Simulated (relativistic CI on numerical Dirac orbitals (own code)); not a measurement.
Computed by Dirac-Coulomb-Breit CI, separate exchange-only KLI orbitals for each configuration, model QED, unscaled Slater integrals (own radial code, finite nucleus).

Configurations in the expansion (outside the closed core [Ar] 3d10): 4s²4p⁶4d³, 4s²4p⁶4d²4f, 4s²4p⁵4d⁴, 4s²4p⁵4d³4f, 4s4p⁶4d⁴, 4s4p⁶4d³4f, 4s²4p⁶4d4f5s, 4s²4p⁶4d²5s, 4s²4p⁶4d²5p, 4s²4p⁵4d³5s, 4s²4p⁶4d²5f, 4p⁶4d⁴4f, 4s²4p⁶4d5s5p, 4s4p⁶4d²4f5s, 4s²4p⁶4d²6s, 4s²4p⁶4d²6p, 4s²4p⁶4d²6f, 4s²4p⁶4d²7p, 4s²4p⁶4d4f², 4s²4p⁶4f³, 4s²4p⁵4d4f³, 4s4p⁶4d4f³, 4s²4p⁶4f²5s, 4p⁶4d⁵, 4p⁵4d⁶, 4p⁵4d⁵4f, 4s²4p⁶4d5s², 4s²4p⁶4f5s², 4s²4p⁵4d4f5s², 4s4p⁶4d4f5s². Double excitations out of closed p, d and f shells are left out; levels of such configurations are missing from the list, as are those of other unlisted configurations, and high levels can miss mixing partners. These lack a partner that the ground configuration has and come out too high: 4s²4p⁶4d²5p, 4s²4p⁵4d³5s, 4s²4p⁶4d²5f, 4s²4p⁶4d²6s, 4s²4p⁶4d²6p.

At this charge energies of transitions that change n are usually good to better than 1 %, and those within a shell (Δn = 0) to a few per cent.

Outline of the computed level scheme of Lr LXV. Lowest level of each configuration: 4s²4p⁶4d³ ²D3/2 at 0.000 eV; 4s²4p⁵4d⁴ ²P°3/2 at 278.815 eV; 4s²4p⁶4d²4f ⁴H°7/2 at 419.001 eV.

Some strong electric-dipole decays among the lowest 45 levels: 4s²4p⁶4d²4f ²D°3/2 → 4s²4p⁶4d³ ²D3/2 (7.1e+12 s⁻¹); 4s²4p⁶4d²4f ²P°1/2 → 4s²4p⁶4d³ ²D3/2 (3.2e+12 s⁻¹); 4s²4p⁵4d⁴ ⁴D°1/2 → 4s²4p⁶4d³ ²D3/2 (1.0e+12 s⁻¹); 4s²4p⁵4d⁴ ²D°3/2 → 4s²4p⁶4d³ ²D3/2 (6.7e+11 s⁻¹); 4s²4p⁵4d⁴ ²F°5/2 → 4s²4p⁶4d³ ²D3/2 (4.7e+11 s⁻¹); 4s²4p⁶4d²4f ⁴P°3/2 → 4s²4p⁶4d³ ²D3/2 (2.4e+11 s⁻¹); 4s²4p⁶4d²4f ⁴I°11/2 → 4s²4p⁶4d³ ²H9/2 (1.3e+11 s⁻¹); 4s²4p⁶4d²4f ²F°7/2 → 4s²4p⁶4d³ ⁴F5/2 (1.2e+11 s⁻¹).

LS names give the leading component of a level, which can be under half, so a name can repeat, a term be missing and a line seem to break the LS rules.

Time and hardware: the run behind this took 7.5 s on one thread of AMD EPYC 9R45 (Zen 5). The host was shared, so the time is rough.
